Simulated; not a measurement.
`C[Se]BCl` + `BS` → `SBBCl` + `C[SeH]` at 600 K and 1 bar (formal exchange of groups at a B–Se bond).

Gas-phase electronic energies from the program, PBE0-D4/def2-TZVP geometries. CCSD(T)/CBS is the MP2 limit (def2-TZVPP, def2-QZVPP) plus CCSD(T) − MP2 in def2-TZVPP, frozen cores. This one scheme is used for every species. For Se outer-core shells are correlated without core-valence functions, which leaves a few kJ/mol of doubt a bond. Scalar relativity is left out up to krypton. Each species was taken in one conformer, which may not be the lowest.

| species | CCSD(T)/CBS energy (Eh) | H − E (kJ/mol) | S (J/(mol·K)) |
| --- | --- | --- | --- |
| `C[Se]BCl` | -2925.79549 | 185.9 | 408.6 |
| `BS` | -424.38198 | 108.7 | 286.1 |
| `SBBCl` | -908.98400 | 142.1 | 389.1 |
| `C[SeH]` | -2441.15625 | 149.5 | 312.9 |

H − E and S are ideal-gas, rigid-rotor, harmonic terms from PBE0-D4/def2-TZVP, for one conformer and one mirror image of each species. 1 Eh = 2625.50 kJ/mol, R = 8.31446 J/(mol·K).

By hand: ΔE, ΔH, ΔS and ΔG.

ΔE = (-908.98400) + (-2441.15625) − (-2925.79549) − (-424.38198) = 0.03722 Eh = 97.7 kJ/mol. Δ(H − E) = 142.1 + 149.5 − 185.9 − 108.7 = -3.0, so ΔH = 94.7 kJ/mol. ΔS = 389.1 + 312.9 − 408.6 − 286.1 = 7.3 J/(mol·K). ΔG = 94.7 − 600 × (7.3)/1000 = 90.3 kJ/mol.

By hand: the equilibrium constant, and the temperature at which ΔG would vanish if ΔH and ΔS stayed fixed.

log₁₀ K = −ΔG/(RT ln 10) = -7.9. ΔG = 0 at ΔH/ΔS = 12973 K, far beyond where these terms or the molecules hold.

The number of gas molecules stays the same, so ΔS is small and ΔH decides. A doubt of 5 kJ/mol in ΔE shifts log₁₀ K by 0.4 here. Other conformers and mirror images would add mixing entropy, several J/(mol·K) or more a flexible species. These are equilibria of isolated gas molecules and say nothing of rates. Largest T1 diagnostic: 0.015 (customary marks: 0.02 for closed shells, 0.045 for open ones).

Wall-clock times of runs on species here (5 to 8 atoms): PBE0-D4/def2-TZVPP single point (4 runs), 0.55 to 2.4 s each on 2 to 4 threads; PBE0-D4/def2-TZVP relaxation (4 runs), 4.1 to 76 s each on 2 to 4 threads; CCSD(T)/def2-QZVPP single point, 12 s on 2 threads; PBE0-D4/def2-TZVP vibrational analysis (4 runs), 8 to 91 s each on 2 to 4 threads. They ran on various AMD EPYC, Arm Neoverse and Intel Xeon processors (where recorded). Some hosts were shared with other jobs. The program was a development build.
